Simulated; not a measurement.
`C[AsH]C[SiH3]` + `BN[SiH3]` → `BN([SiH3])[SiH3]` + `C[AsH]C` at 700 K and 1 bar (ligand exchange at the Si–C bond).

Computed with an electronic-structure code on PBE0-D4/def2-TZVP structures; ΔE is electronic, products minus reactants. CCSD(T)/CBS adds triple-zeta CCSD(T) − MP2 to the extrapolated MP2 energy (def2 sets, frozen cores). For As outer-core shells are correlated without core-valence functions, which leaves a few kJ/mol of doubt a bond. Scalar relativity is left out up to krypton. Each species was taken in one conformer, which may not be the lowest.

| species | CCSD(T)/CBS energy (Eh) | H − E (kJ/mol) | S (J/(mol·K)) |
| --- | --- | --- | --- |
| `C[AsH]C[SiH3]` | -2605.60300 | 344.3 | 505.9 |
| `BN[SiH3]` | -372.22946 | 227.4 | 384.8 |
| `BN([SiH3])[SiH3]` | -662.52490 | 292.0 | 480.2 |
| `C[AsH]C` | -2315.32263 | 279.0 | 405.7 |

H − E and S are ideal-gas, rigid-rotor, harmonic terms from PBE0-D4/def2-TZVP, for one conformer and one mirror image of each species. 1 Eh = 2625.50 kJ/mol, R = 8.31446 J/(mol·K).

Q: By hand: ΔE, ΔH, ΔS and ΔG.

A: ΔE = (-662.52490) + (-2315.32263) − (-2605.60300) − (-372.22946) = -0.01507 Eh = -39.6 kJ/mol. Δ(H − E) = 292.0 + 279.0 − 344.3 − 227.4 = -0.7, so ΔH = -40.3 kJ/mol. ΔS = 480.2 + 405.7 − 505.9 − 384.8 = -4.8 J/(mol·K). ΔG = -40.3 − 700 × (-4.8)/1000 = -36.9 kJ/mol.

Q: By hand: the equilibrium constant, and the temperature at which ΔG would vanish if ΔH and ΔS stayed fixed.

A: log₁₀ K = −ΔG/(RT ln 10) = 2.8. ΔG = 0 at ΔH/ΔS = 8396 K, far beyond where these terms or the molecules hold.

The number of gas molecules stays the same, so ΔS is small and ΔH decides. A doubt of 5 kJ/mol in ΔE shifts log₁₀ K by 0.4 here. Other conformers and mirror images would add mixing entropy, several J/(mol·K) or more a flexible species. Modes under 60 cm⁻¹, often nearly free rotors, make the harmonic entropy too high. These are equilibria of isolated gas molecules and say nothing of rates. Largest T1 diagnostic: 0.013 (customary marks: 0.02 for closed shells, 0.045 for open ones).

Wall times of runs on species here (9 to 13 atoms): PBE0-D4/def2-TZVP relaxation (4 runs), 9 to 64 s each; PBE0-D4/def2-TZVP vibrational analysis (4 runs), 32 s to 3.7 min each. They ran on 2 to 4 threads of various AMD EPYC and Arm Neoverse processors (where recorded). Some hosts were shared, and the program was a development build.
